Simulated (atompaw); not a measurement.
## Plane-wave convergence, PAW (atompaw) potential for rhenium (Re)

- Element: Re
- Generator: atompaw 4.2.0.5
- Type: PAW
- Functional: LDA (PW92)
- Relativity: scalar-relativistic
- Frozen core: [Kr] 4d10 4f14
- Valence charge: 15
- Reference configuration: 5s2 5p6 5d6 6s1 6p0
- Partial waves: 5s (bound): rc 1.25 bohr; 6s (bound): rc 1.80 bohr; 5p (bound): rc 1.80 bohr; 6p (bound, empty): rc 2.05 bohr; 5d (bound): rc 2.05 bohr; 5d channel at 3.5 Ry: rc 2.05 bohr; 5f channel at 0.1 Ry: rc 2.05 bohr
- Local potential: troulliermartins scheme with l = 4 at 0 Ry, radius 2.00 bohr
- Core correction: smooth core density matched at 2.00 bohr
- Augmentation charge: besselshape compensation charge, radius 1.95 bohr; PAW radius 2.05 bohr; waves and projectors: custom polynom2 7 10 vanderbiltortho

The pseudo-atom Hamiltonian at the reference potential is diagonalised in spherical Bessel functions j_l(qr) that vanish at 20 bohr, with q² up to the cutoff. All-electron valence levels (Ry): 5s -6.1283, 6s -0.4070, 5p -3.3234, 6p -0.0867, 5d -0.3100.

**Question.** How do the lowest levels (Ry) of each channel move with the cutoff, and are there ghosts?

**Answer.**

```csv
cutoff (Ry),s #1,s #2,s #3,p #1,p #2,d #1,f #1,f #2,Σ f·Δε (mRy)
8,-5.8204,-0.3666,0.0110,-2.5221,-0.0568,-0.0584,0.1111,0.2343,6973.0
12,-6.0821,-0.4003,0.0080,-3.1605,-0.0811,-0.2375,0.1111,0.2343,1511.2
18,-6.1251,-0.4068,0.0074,-3.3162,-0.0865,-0.3067,0.1111,0.2343,69.3
25,-6.1256,-0.4070,0.0074,-3.3232,-0.0867,-0.3099,0.1111,0.2343,6.9
40,-6.1280,-0.4071,0.0074,-3.3232,-0.0867,-0.3099,0.1111,0.2343,1.5
50,-6.1281,-0.4071,0.0074,-3.3233,-0.0867,-0.3099,0.1111,0.2343,1.3
60,-6.1282,-0.4071,0.0074,-3.3233,-0.0867,-0.3099,0.1111,0.2343,1.0
80,-6.1283,-0.4071,0.0074,-3.3233,-0.0867,-0.3100,0.1111,0.2343,0.6
400,-6.1283,-0.4071,0.0074,-3.3234,-0.0867,-0.3100,0.1111,0.2343,0.0
```

Result: no extra level below or beside the all-electron valence levels (s, p, d, f tested); 10 mRy is reached at 25 Ry and 1 mRy at 60 Ry.

The atompaw run behind this took 12 s on one thread (processor not recorded).
